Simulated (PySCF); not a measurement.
Isomers of C3H10N2Si2, from PBE0-D3(BJ)/def2-SVP geometry optimisation, gas phase (PySCF 2.14.0). One conformer each, no zero-point energy, no frequencies.

Problem. Which isomer lies lower at this level?
A. `[CH2:1]=[C:2]([CH3:3])[SiH:4]1[NH:5][SiH2:6][NH:7]1` with C1–C2–Si4–N5 -131°: A = 3821, B = 1139, C = 1068 MHz, dipole 0.61 D
B. `[H]/[N:1]=[CH:2]\[C@H:3]1[CH2:4][SiH2:5][NH:6][SiH2:7]1` with N1–C2–C3–C4 140°, C2–C3–C4–Si5 162°, C3–C4–Si5–N6 -30°, C4–Si5–N6–Si7 9°, Si5–N6–Si7–C3 10°: A = 3321, B = 1213, C = 947.2 MHz, dipole 2.86 D

Solution. A. That is `C=C([SiH]1N[SiH2]N1)C`, 20.6 kcal/mol below the other.

| SMILES | mapped SMILES | E (Eh) | relative (kcal/mol) | relative (kJ/mol) | dipole (D) |
| --- | --- | --- | --- | --- | --- |
| C=C(C)[SiH]1N[SiH2]N1 | [CH2:1]=[C:2]([CH3:3])[SiH:4]1[NH:5][SiH2:6][NH:7]1 | -808.04309 | 0.0 | 0.0 | 0.61 |
| [H]/N=C\[C@H]1C[SiH2]N[SiH2]1 | [H]/[N:1]=[CH:2]\[C@H:3]1[CH2:4][SiH2:5][NH:6][SiH2:7]1 | -808.01026 | 20.6 | 86.2 | 2.86 |

As drawn, the lower has a four-membered ring and a C=C bond outside aromatic rings, which the higher lacks; the higher has a C=N bond, which the lower lacks.

Run times: of two timed runs behind this (PBE0-D3(BJ)/def2-SVP geometry optimisation; inputs of 17 atoms), the shorter took 79 s of wall time and the longer 94 s, on one thread of Arm Neoverse V1 or Arm Neoverse V2. The hosts were shared with other jobs.
